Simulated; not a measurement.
C2H3O (SMILES [CH]1CO1), doublet, at a GFN2-xTB geometry; CAM-B3LYP/STO-3G.

Starting point, a job that works:

The input:
Input:
```yaml
crystal:
  periodic: [false, false, false]
  atoms:
    - {symbol: C, position_ang: [0.01087352, 0.76232142, -0.35451736]}
    - {symbol: O, position_ang: [0.03604346, 0.06301074, 0.80368470]}
    - {symbol: C, position_ang: [0.04678985, -0.68289431, -0.41305190]}
    - {symbol: H, position_ang: [-0.76746590, 1.46394712, -0.59035908]}
    - {symbol: H, position_ang: [-0.84981573, -1.26718433, -0.59441867]}
    - {symbol: H, position_ang: [0.98295372, -1.17741137, -0.63928419]}
basis:
  gaussian:
    orbitals: STO-3G
hamiltonian:
  xc: cam_b3lyp
magnetization: {spin_polarized: true, initial_magnetization: 1}
```

It converges to -151.03243 Eh.

Edit:
```diff
 crystal:
-  periodic: [false, false, false]
+  periodic: [true, true, true]
   atoms:
```

Problem. What does the program do after this edit?

Solution. periodic was left true beside a Gaussian basis. The program stops before any SCF cycle: `Error: YAML parse error: error: line 2 column 3: crystal: missing field 'lattice' (a structure is typed as 'lattice' and 'atoms', a molecule's as 'atoms' in Å alone, or read from a run's directory, 'checkpoint')`.

Edit:
```diff
   xc: cam_b3lyp
-magnetization: {spin_polarized: true, initial_magnetization: 1}
+magnetization: {spin_polarized: true, initial_magnetization: 3}
```

Problem. What happens when this is run?

Solution. 3 unpaired electrons were typed, another state of the same parity. The run ends without an error, but with the wrong result: -150.68509 Eh against -151.03243 Eh for the correct input (218.0 kcal/mol). Signs: <S^2> 3.75 in place of 0.75.

Edit:
Input:
```diff
 hamiltonian:
-  xc: cam_b3lyp
+  xc: cam_b33lyp
 magnetization: {spin_polarized: true, initial_magnetization: 1}
```

Problem. What happens when this is run?

Solution. The functional is misspelt as cam_b33lyp. The program stops before any SCF cycle: `Error: YAML parse error: error: line 14 column 7: hamiltonian.xc: unknown variant 'cam_b33lyp', expected one of 'lda', 'lda-pw', 'pw92', 'pbe', 'pbesol', 'rpbe', 'revpbe', 'blyp', 'pbe0', 'revpbe0', 'b3lyp', 'b3lyp5', 'hse06', 'wpbeh', 'hiss', 'lc_wpbe', 'cam_`.

Edit:
```diff
   xc: cam_b3lyp
-magnetization: {spin_polarized: true, initial_magnetization: 1}
+magnetization: {spin_polarized: true, initial_magnetization: 2}
```

Problem. What does the program do after this edit?

Solution. initial_magnetization was given the multiplicity, not the unpaired electrons. The program stops before any SCF cycle: `Error: a molecule whose nuclei and cores have a total charge of 23 cannot have a net charge of 0 together with 2 unpaired electrons`.
